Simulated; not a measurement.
One change: `CCB(Cl)Br` becomes `CCB(F)Br`.

PBE0-D4/def2-TZVP geometries, multiplicity 1. Each molecule was computed in one conformer, which needn't be the lowest.

Scalar relativity is left out up to krypton.

| property | `CCB(Cl)Br` |
| --- | --- |
| ideal-gas entropy at 298 K and 1 bar (rigid rotor, harmonic PBE0-D4/def2-TZVP) / J/(mol·K) | 357 |
| HOMO energy (B3LYP/def2-TZVPP) / eV | -8.06 |
| HOMO–LUMO gap (PBE0/def2-TZVPP) / eV | 6.99 |
| size of the dipole moment (PBE/def2-TZVPP) / D | 1.44 |
| size of the dipole moment (ωB97M-V/def2-TZVPP) / D | 1.52 |
| HOMO energy (ωB97M-V/def2-TZVPP) / eV | -10.56 |

What does the change do to each property? (Best estimate.)

The program gave:
```csv
property,`CCB(F)Br`,shift
"ideal-gas entropy at 298 K and 1 bar (rigid rotor, harmonic PBE0-D4/def2-TZVP) / J/(mol·K)",348,-9
HOMO energy (B3LYP/def2-TZVPP) / eV,-8.16,-0.10
HOMO–LUMO gap (PBE0/def2-TZVPP) / eV,7.80,0.81
size of the dipole moment (PBE/def2-TZVPP) / D,1.68,0.24
size of the dipole moment (ωB97M-V/def2-TZVPP) / D,1.76,0.24
HOMO energy (ωB97M-V/def2-TZVPP) / eV,-10.67,-0.11
```

With PBE0 the HOMO falls by 0.10 eV and the LUMO rises by 0.71 eV, so the gap widens by about 0.81 eV. PBE moves the HOMO by -0.08 eV and ωB97M-V by -0.11 eV. Dipoles are sizes alone; their direction can turn. Modes under 60 cm⁻¹, often nearly free rotors, make the harmonic entropy too high.

B3LYP here is the variant with VWN-RPA as its local correlation; programs differ in this.

Spin–orbit coupling is left out; it splits and shifts lone-pair levels of the heavy atoms by tenths of an eV.

Positive LUMOs are unbound, so they and the gaps depend on the basis.

Wall-clock times of runs on species here (10 atoms): PBE0-D4/def2-TZVPP single point (2 runs), 2.4 to 4 s each; B97M-V/def2-TZVPP single point (2 runs), 8.5 to 11 s each; wB97M-V/def2-TZVPP single point (2 runs), 9.5 to 13 s each; PBE0-D4/def2-TZVP relaxation (2 runs), 22 to 33 s each; PBE0-D4/def2-TZVP vibrational analysis (2 runs), 2 to 2.9 min each. They ran on 4 threads of Arm Neoverse V2 (where recorded). Some hosts were shared, and the program was a development build.
